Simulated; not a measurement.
Basis sets compared for Cu(acnac)(C2H2) (C7H10CuNO). Total charge 0; singlet. Geometry PBE-D4/def2-SVP. The program on 4 threads of Arm Neoverse V1 on a shared host; times are rough, and most runs start from earlier orbitals.

Cartesian coordinates in Å:
```
Cu -0.818 0.375 1.612
O -1.023 1.281 -0.093
C -0.395 0.907 -1.150
C -0.686 1.717 -2.402
C 0.511 -0.169 -1.248
C 0.905 -1.039 -0.196
C 1.936 -2.101 -0.524
N 0.444 -0.952 1.046
H 0.250 2.076 -2.878
H -1.216 1.097 -3.155
H -1.321 2.583 -2.143
H 0.961 -0.351 -2.234
H 1.719 -2.584 -1.497
H 1.977 -2.887 0.256
H 2.945 -1.645 -0.606
H 0.843 -1.664 1.666
C -1.966 1.267 2.922
C -1.356 0.312 3.490
H -2.637 2.120 2.816
H -1.073 -0.343 4.317
```

The restricted singlet is unstable towards broken spin symmetry in Hartree–Fock (as tested in another run); at PBE-D4/def2-SVP, PBE-D4/def2-TZVP, PBE0-D4/def2-SVP, PBE0-D4/def2-TZVP this wasn't settled.

Binding counts from free atoms (Cu doublet, O triplet, C triplet, N quartet, H doublet) in the same basis, without a counterpoise term.

```tsv
level	functions	energy (Eh)	HOMO (eV)	LUMO (eV)	binding per atom (eV)	wall time
PBE-D4/def2-SVP	207	-2042.0048	-4.55	-1.30	4.63	3.9 s
PBE0-D4/def2-SVP	207	-2042.0236	-5.61	-0.36	4.49	6.5 s
```

(1) Estimate the rows for PBE-D4/def2-TZVP, PBE0-D4/def2-TZVP (with forces).

## Answers

(1) 
| level | functions | energy (Eh) | HOMO (eV) | LUMO (eV) | binding per atom (eV) | wall time |
| --- | --- | --- | --- | --- | --- | --- |
| PBE-D4/def2-TZVP | 384 | -2042.6948 | -4.75 | -1.49 | 4.55 | 8 s |
| PBE0-D4/def2-TZVP (with forces) | 384 | -2042.6993 | -5.76 | -0.53 | 4.41 | 25 s |
